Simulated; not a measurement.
Mean bond length (Å) of eight molecules of H, C, N, O, S and their like: PBE-D3(BJ) beside B3LYP-D3(BJ), computed with an electronic-structure code for isolated molecules in the bases named; differences from unrounded values. The eight are the first of their class met in an unordered collection, after screening for sound electronic states; none was chosen by its value. Each level has its own optimised geometry.

```json
[
 {"molecule": "C4H4OSe, SMILES C=C1[Se]CC1=O", "basis": "def2-SVP", "B3LYP-D3(BJ)": "1.389", "PBE-D3(BJ)": "1.395", "difference": "0.006"},
 {"molecule": "N-ethenylpropan-2-imine (C₅H₉N), SMILES C=CN=C(C)C", "basis": "def2-SVP", "B3LYP-D3(BJ)": "1.208", "PBE-D3(BJ)": "1.215", "difference": "0.007"},
 {"molecule": "3-ethenoxyprop-1-ene (C5H8O), SMILES O(C=C)CC=C", "basis": "def2-SVP", "B3LYP-D3(BJ)": "1.209", "PBE-D3(BJ)": "1.216", "difference": "0.007"},
 {"molecule": "C4H6O3, SMILES C1OC(C=O)(O1)C", "basis": "def2-SVP", "B3LYP-D3(BJ)": "1.276", "PBE-D3(BJ)": "1.284", "difference": "0.008"},
 {"molecule": "C4H10N2, SMILES NCC/C=N\\C", "basis": "def2-SVP", "B3LYP-D3(BJ)": "1.207", "PBE-D3(BJ)": "1.213", "difference": "0.007"},
 {"molecule": "C₆H₆O, SMILES C(C1=CCO1)C#C", "basis": "def2-SVP", "B3LYP-D3(BJ)": "1.265", "PBE-D3(BJ)": "1.272", "difference": "0.007"},
 {"molecule": "2-ethylidene-1,3-dioxole (C5H6O2), SMILES CC=C1OC=CO1", "basis": "def2-SVP", "B3LYP-D3(BJ)": "1.250", "PBE-D3(BJ)": "1.257", "difference": "0.007"},
 {"molecule": "4-methyl-2H-pyrrole (C₅H₇N), SMILES CC1=CCN=C1", "basis": "def2-SVP", "B3LYP-D3(BJ)": "1.252", "PBE-D3(BJ)": "1.258", "difference": "0.006"}
]
```

PBE-D3(BJ) lies below B3LYP-D3(BJ) in 0 and above it in 8 of the eight; the mean signed difference is 0.007 and the largest 0.008 Å.
